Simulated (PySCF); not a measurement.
**Heavy-atom effects in InMe2(PH2), C2H8InP**

Bonds: In1-C2 2.170 Å, In1-C6 2.168 Å, In1-P10 2.523 Å. C2 carries H3, H4, H5; C6 carries H7, H8, H9; P10 carries H11, H12.

Calculated values (PySCF integrals, density fitting): GIAO shieldings, PBE0/pcSseg-1 (x2c-TZVPall-2c with s functions decontracted on In), isolated molecule, Gaussian nuclear model, structure from PBE0-D3(BJ)/def2-SVP.

Equivalent atoms are averaged.

Isotropic shieldings, SFX2C-1e:
```tsv
atoms	σ (ppm)
In1	2064
C2/C6	184.4
H3/H4/H5/H7/H8/H9	30.89
H11/H12	29.76
```

**Question.** Give the shieldings of the two-component calculation and the changes.

**Answer.** 
| atoms | place against the nearest atom past Zn | spin change | σ, full (ppm) |
| --- | --- | --- | --- |
| In1 | itself | +823 | 2887 |
| C2/C6 | bonded | -6.4 | 178.0 |
| H3/H4/H5/H7/H8/H9 | 2 bonds away | -0.02 | 30.87 |
| H11/H12 | 2 bonds away | +0.18 | 29.94 |

Spin change: spin–orbit X2C less spin-free X2C; at a heavy nucleus it also holds the spin-dependent field terms, which shield all compounds of the element alike (a few ppm at F already). Among H and C the largest spin change is at C2/C6 (bonded): deshielded by 6.4 ppm, so its chemical shift rises against a spin-free estimate.

**Question.** How much does spin–orbit coupling lower the total energy, and what happens to the HOMO–LUMO gap?

**Answer.** With screened-nuclear spin–orbit coupling the energy falls by 19.7 eV, nearly all of it in the cores of the heavy atoms; the gap stays at 5.43 eV.

Of two timed runs behind this (inputs of 12 atoms), the shorter took 32 s of wall time and the longer 1.7 min, on one thread of Arm Neoverse V2. The hosts were shared with other jobs.
